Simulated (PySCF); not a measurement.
Geometries of 2 isomers of C4H8O2S, from PBE0-D3(BJ)/def2-SVP geometry optimisation, gas phase in PySCF. One conformer each, no zero-point energy, no frequencies.

**Question.** Which isomer lies lower at this level?
A.
```xyz
15
angstrom
O      2.014    1.121   -0.509
S      1.017    0.653    0.449
O      1.156    0.920    1.877
C     -0.639    1.177   -0.102
C     -1.228   -0.041   -0.797
C     -0.770   -1.266    0.003
C      0.733   -1.127    0.188
H     -1.186    1.454    0.809
H     -0.496    2.058   -0.741
H     -2.324    0.023   -0.862
H     -0.841   -0.105   -1.827
H     -1.029   -2.208   -0.501
H     -1.267   -1.272    0.987
H      1.149   -1.647    1.060
H      1.300   -1.390   -0.716
```
B.
```xyz
15
angstrom
C      2.493    0.175    0.648
C      1.332   -0.458    0.513
S      0.384   -0.222   -0.973
O      1.127    0.691   -1.840
O     -0.019   -1.549   -1.435
C     -1.101    0.641   -0.444
C     -2.019   -0.204    0.410
H      3.136    0.004    1.516
H      2.824    0.873   -0.128
H      0.929   -1.193    1.215
H     -1.558    0.913   -1.410
H     -0.760    1.568    0.041
H     -2.960    0.332    0.600
H     -1.569   -0.441    1.386
H     -2.251   -1.148   -0.104
```

**Answer.** A. That is sulfolane (`O=S1(=O)CCCC1`), 23.4 kcal/mol below the other.

| SMILES | atoms numbered as above | E (Eh) | relative (kcal/mol) | relative (kJ/mol) | dipole (D) |
| --- | --- | --- | --- | --- | --- |
| O=S1(=O)CCCC1 | [O:1]=[S:2]1(=[O:3])[CH2:4][CH2:5][CH2:6][CH2:7]1 | -704.99496 | 0.0 | 0.0 | 5.09 |
| C=CS(=O)(=O)CC | [CH2:1]=[CH:2][S:3](=[O:4])(=[O:5])[CH2:6][CH3:7] | -704.95763 | 23.4 | 98.0 | 4.49 |

As drawn, the higher has a C=C bond outside aromatic rings, which the lower lacks.

Timing: of two timed runs behind this (PBE0-D3(BJ)/def2-SVP geometry optimisation; inputs of 15 atoms), the shorter took 83 s of wall time and the longer 1.7 min, on one thread of Arm Neoverse V1 (where recorded). Some hosts were shared with other jobs, which can slow a run.
